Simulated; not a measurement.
Q: These are the eigenvalues of the occupied orbitals of an atom or ion with whole-number occupations (eV). All-electron calculation, Dirac Kohn-Sham, PBE, spin-unpolarised, spherical densities, point nucleus. Program: a radial shooting solver on a logarithmic mesh with Libxc functionals.

| orbital | eigenvalue |
|---|---|
| 1s1/2 | -97482.25 |
| 2s1/2 | -19072.22 |
| 2p1/2 | -18402.25 |
| 2p3/2 | -15802.56 |
| 3s1/2 | -5942.252 |
| 3p1/2 | -5643.819 |
| 3p3/2 | -5048.725 |
| 3d3/2 | -4569.743 |
| 3d5/2 | -4444.597 |
| 4s1/2 | -2536.741 |
| 4p1/2 | -2405.442 |
| 4p3/2 | -2225.645 |
| 4d3/2 | -2017.471 |
| 4d5/2 | -1980.592 |

Which element is it, and in what charge state? The configuration may be excited. Open shells, if any, are shared by 2j + 1.

A: Z = 85, astatine, charge +40: At40+ in [Kr] 4d9. The list shows which subshells hold electrons but not how many an open one holds; the 1s level, -3582.4 hartree, gives Z - s = 84.6 by -(Z - s)^2/2, which with screening and relativity narrows Z to a few neighbours, and the depths of the outer levels then fix element, charge and occupations together.

Timing: the calculation behind this took 0.15 s on one thread (processor not recorded).
